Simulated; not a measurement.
The seaborgium ion Sg8+, 98 electrons, occupied as [Rn] 5f12.

Calculated with a radial shooting solver on a logarithmic mesh with Libxc functionals: scalar-relativistic Kohn-Sham, LDA (Slater exchange, Perdew-Wang correlation), spin-polarised, spherical densities, point nucleus; open shells are filled with parallel spins first (spin-orbit coupling, left out, can overturn this in heavy ions).

Energy parts (hartree):
part                        energy
total                  -40498.8029
kinetic                 51844.7663
electron-nucleus      -105991.1037
Hartree                 14239.1132
exchange-correlation     -591.5787

Orbitals (lengths in bohr, moments of r in powers of bohr):
| orbital | occ. | eigenvalue (hartree) | <1/r> | <r^2> |
|---|---|---|---|---|
| 1s down | 1 | -6119.952 | 165.6 | 0.0001688 |
| 1s up | 1 | -6119.952 | 165.6 | 0.0001688 |
| 2s up | 1 | -1216.718 | 39.00 | 0.002476 |
| 2s down | 1 | -1216.717 | 39.00 | 0.002476 |
| 2p up | 3 | -944.9486 | 29.08 | 0.002456 |
| 2p down | 3 | -944.9474 | 29.08 | 0.002456 |
| 3s up | 1 | -323.8938 | 14.04 | 0.01601 |
| 3s down | 1 | -323.8781 | 14.04 | 0.01601 |
| 3p up | 3 | -250.8664 | 11.34 | 0.01855 |
| 3p down | 3 | -250.8496 | 11.34 | 0.01855 |
| 3d up | 5 | -202.1202 | 10.31 | 0.01570 |
| 3d down | 5 | -202.1062 | 10.31 | 0.01570 |
| 4s up | 1 | -92.52409 | 6.146 | 0.07197 |
| 4s down | 1 | -92.51242 | 6.146 | 0.07197 |
| 4p up | 3 | -68.87637 | 5.112 | 0.08884 |
| 4p down | 3 | -68.86558 | 5.112 | 0.08883 |
| 4d up | 5 | -50.31304 | 4.595 | 0.09577 |
| 4d down | 5 | -50.30110 | 4.595 | 0.09574 |
| 4f up | 7 | -32.28159 | 4.250 | 0.08817 |
| 4f down | 7 | -32.26525 | 4.251 | 0.08814 |
| 5s up | 1 | -25.79059 | 2.887 | 0.2837 |
| 5s down | 1 | -25.74703 | 2.890 | 0.2834 |
| 5p up | 3 | -18.02853 | 2.400 | 0.3743 |
| 5p down | 3 | -17.97646 | 2.401 | 0.3740 |
| 5d up | 5 | -11.42664 | 2.040 | 0.4881 |
| 5d down | 5 | -11.37123 | 2.041 | 0.4881 |
| 6s up | 1 | -7.43300 | 1.301 | 1.201 |
| 6s down | 1 | -7.39278 | 1.297 | 1.206 |
| 6p up | 3 | -5.34381 | 1.042 | 1.752 |
| 6p down | 3 | -5.31608 | 1.038 | 1.761 |
| 5f up | 7 | -5.31401 | 1.590 | 0.7734 |
| 5f down | 5 | -5.26160 | 1.587 | 0.7775 |

The highest occupied level is 5f down at -143.18 eV. Summed over all electrons, <r^2> = 33.13 bohr^2, which gives a Langevin (diamagnetic) susceptibility term of -26.2 x 10^-6 cm^3/mol. For comparison, the ionisation energy in NIST's Atomic Spectra Database is 152 eV (theoretical). In exact Kohn-Sham theory the highest level is minus the ionisation energy, but local and semilocal functionals leave it too shallow, through self-interaction and a potential that decays too fast; potentials with the right tail come closer.

Cost: the calculation behind this took 0.38 s of wall time on one thread (processor not recorded).
